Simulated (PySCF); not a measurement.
A mixed set of molecules. Method used: PySCF 2.14.0, density-fitted response routines, TDDFT B3LYP/def2-SVPD, vertical, gas phase, core orbitals frozen in the response. Geometries: PBE0-D3(BJ)/def2-SVP; one conformer of each isolated species. Triplets are in the Tamm–Dancoff approximation. 'Strongest' means the level of largest summed f among the lowest 10 singlets; it needn't be the same kind of state in each. Relativistic effects are left out although some hold elements past zinc.

Task: Rank by computed energy of the strongest computed level, lowest first.
A. `C[C@@H](F)OB(O)O`
B. `O=C[SiH2]O[SiH3]`
C. `[Se](C)C=C`
D. `CC#C[SiH3]`
E. `CO[Se]OC`
F. `FC(F)C(F)(F)C(F)(F)F`

Result: C (5.29 eV), E (6.71 eV), B (7.24 eV), D (7.79 eV), A (8.91 eV), F (10.36 eV).

| SMILES | strongest (eV) | gap (eV) | α (au) | S1 (eV) | f (S1) | T1 (eV) | S1 mainly |
| --- | --- | --- | --- | --- | --- | --- | --- |
| C=C[Se]C | 5.29 | 5.65 | 68.0 | 4.60 | 0.000 | 3.78 | H→L (96%) |
| CO[Se]OC | 6.71 | 5.02 | 64.9 | 3.74 | 0.000 | 3.06 | H→L (100%) |
| O=C[SiH2]O[SiH3] | 7.24 | 4.99 | 71.8 | 3.27 | 0.001 | 2.59 | H→L (98%) |
| CC#C[SiH3] | 7.79 | 7.46 | 66.5 | 5.87 | 0.000 | 4.88 | H-1/H→L/L+1 (≥96%) |
| C[C@@H](F)OB(O)O | 8.91 | 8.66 | 52.5 | 7.86 | 0.007 | 7.70 | H→L (71%) |
| FC(F)C(F)(F)C(F)(F)F | 10.36 | 10.41 | 43.9 | 9.31 | 0.042 | 8.84 | H→L (65%) |

H and L stand for HOMO and LUMO. A slash joins orbitals within 0.01 eV of each other, whose weights are summed (≥ marks a lower bound).

Run times: 6 timed runs behind this (TDDFT B3LYP/def2-SVPD; inputs of 10 to 13 atoms) took 15 s to 3.8 min of wall time each (median 37 s), on one thread of Arm Neoverse V1 or Arm Neoverse V2 (where recorded). Some hosts were shared with other jobs, which can slow a run.
